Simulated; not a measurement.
Reactions of C3H8BNSi (`BC[SiH2]N=C=C`).

Computed with an electronic-structure code on PBE0-D4/def2-TZVP structures; ΔE is electronic, products minus reactants. CBS: MP2 limit from def2 TZ/QZ plus the TZ coupled-cluster correction, frozen cores. This one scheme is used for every species. DFT in def2-TZVPP. Each species was taken in one conformer, which may not be the lowest.

```
                                                 reaction  PBE-D4 (kcal/mol)
            `BC[SiH2]N=C=C` + H–F → `BC[SiH2]F` + `C=C=N`              -15.2
           `BC[SiH2]N=C=C` + HCl → `C=C=N[SiH2]Cl` + `BC`              -19.2
`BC[SiH2]N=C=C` + `[SiH3]S` → `BC[SiH2]S[SiH3]` + `C=C=N`               -2.8
                   `BC[SiH2]N=C=C` → `BCN=C=C` + `[SiH2]`               90.3
              `BC[SiH2]N=C=C` + H₂ → `BC[SiH3]` + `C=C=N`               10.2
```

Question: Give the CCSD(T)/CBS values in the same order. (An estimate is asked.)

Answer: The calculation gave: -15.7, -19.9, -0.3, 91.7, 11.4 kcal/mol.

Largest T1 diagnostic: 0.015, for `C=C=N`.

Wall times of runs on species here: PBE0-D4/def2-TZVP vibrational analysis (10 runs), 0.15 s to 3 min each. They ran on 2 to 4 threads of Arm Neoverse V1 or Arm Neoverse V2 (where recorded). Some shared hosts; development build.
